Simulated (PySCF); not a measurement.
One of the candidates below gave these computed data.

All candidates are C4H12GeO.

| technique | computed result |
| --- | --- |
| 1H NMR | chemical shifts (computed TMS as zero) by class: 3.58 (3 H), 0.27 (9 H) ppm [GIAO B3LYP/pcSseg-1 (pcSseg-2 on Ge)] |
| 13C NMR | chemical shifts (computed TMS as zero) by class: 53.8 (1 C), -1.6 (3 C) ppm [GIAO B3LYP/pcSseg-1 (pcSseg-2 on Ge)] |
| XPS | C1s 290.0 (×3), C1s 291.8, O1s 536.9 eV [ΔSCF SCAN, pcX-2 on the ionised atom, pcseg-1 elsewhere, spin-free X2C] |
| Triplet | lowest triplet excitation (Tamm–Dancoff): 6.47 eV [TDA PBE0/def2-SVPD] |
| Rotational structure | rotational constants A, B, C: 2.834, 1.870, 1.868 GHz [PBE0-D3(BJ)/def2-SVP] |
| Couplings | largest of the computed one-bond spin–spin couplings (means over like bonds): 13C–1H +130.3 (×3), 13C–1H +122.9 (×9), 17O–13C +27.3 Hz [PBE/pcJ-1 (pcSseg-1 on Ge), spin–dipole term left out] |

The electronic properties come from PySCF, for the isolated species, density fitting. Levels stand in brackets. Isolated species at its PBE0-D3(BJ)/def2-SVP geometry, gas phase. Relativistic effects, spin–orbit coupling among them, are left out (core-ionisation runs apart) although an element past zinc is present. NMR classes are plain means over equivalent atoms (diastereotopic ones count apart unless rotation or inversion swaps them), as if these changed places fast.

Question: Which candidate is it?
A. `[H][Ge]([H])([CH3])[O]C(C)C` (GeH2Me(OiPr))
B. `[H][Ge]([H])([H])[O]C(C)(C)C` (Ge(OtBu)H3)
C. `C[O][Ge]([CH3])([CH3])[CH3]` (Ge(OMe)Me3)

Answer: C. It is `C[O][Ge]([CH3])([CH3])[CH3]`. 4 carbons fall into 2 classes; from least to most shielded: carbon bonded to O and 3 H (53.8 ppm), carbon bonded to Ge and 3 H (-1.6 ppm, 3 C). Hydrogen classes from least to most shielded: 3 H on a carbon bonded to O and 3 H (3.58 ppm), 9 H on 3 like atoms (carbon bonded to Ge and 3 H) (0.27 ppm, a mean of values up to 0.7 ppm apart in this geometry). The couplings run between: +130.3 Hz, carbon bonded to O and 3 H and its hydrogen (with 2 like pairs); +122.9 Hz, carbon bonded to Ge and 3 H and its hydrogen (with 8 like pairs); +27.3 Hz, oxygen bonded to C and Ge and carbon bonded to O and 3 H. The core levels belong to: C1s 290.0 eV, carbon bonded to Ge and 3 H; C1s 291.8 eV, carbon bonded to O and 3 H; O1s 536.9 eV, oxygen bonded to C and Ge. One atom of each topological class was ionised and stands for its class. No core level of Ge was computed. By its constants the optimised geometry is a nearly prolate symmetric top. NMR values of atoms bound to Ge lack the spin–orbit term that these neighbours bring.

The others, at the same levels:
- `[H][Ge]([H])([CH3])[O]C(C)C` fails: it has 3 carbon classes against 2; its computed 13C shifts are 73.2 (1 C), 27.6 (2 C), -2.2 (1 C) ppm, core binding energies are C1s 290.3 (×2), C1s 290.4, C1s 291.8, O1s 537.0 eV and 1H shifts are 5.11 (2 H), 3.68 (1 H), 1.16 (6 H), 0.53 (3 H) ppm.
- `[H][Ge]([H])([H])[O]C(C)(C)C` fails: its computed 13C shifts are 73.3 (1 C), 32.4 (3 C) ppm, core binding energies are C1s 290.5 (×3), C1s 291.9, O1s 537.0 eV and 1H shifts are 5.03 (3 H), 1.25 (9 H) ppm.

Cost: 9 timed runs behind this (inputs of 18 atoms) needed 38 s to 1.8 min of wall time each (median 59 s), on one thread of various AMD EPYC, Arm Neoverse and Intel Xeon processors. Of these: B3LYP/pcSseg-1 Ge:pcSseg-2 NMR shielding (3 runs), 38 to 59 s each; PBE/pcJ-1 Ge:pcSseg-1 indirect spin-spin coupling, 78 s; TDDFT PBE0/def2-SVPD, 83 s; PBE0-D3(BJ)/def2-SVP geometry optimisation, 1.8 min. Each time covers all that its run computed. The hosts were shared with other jobs.
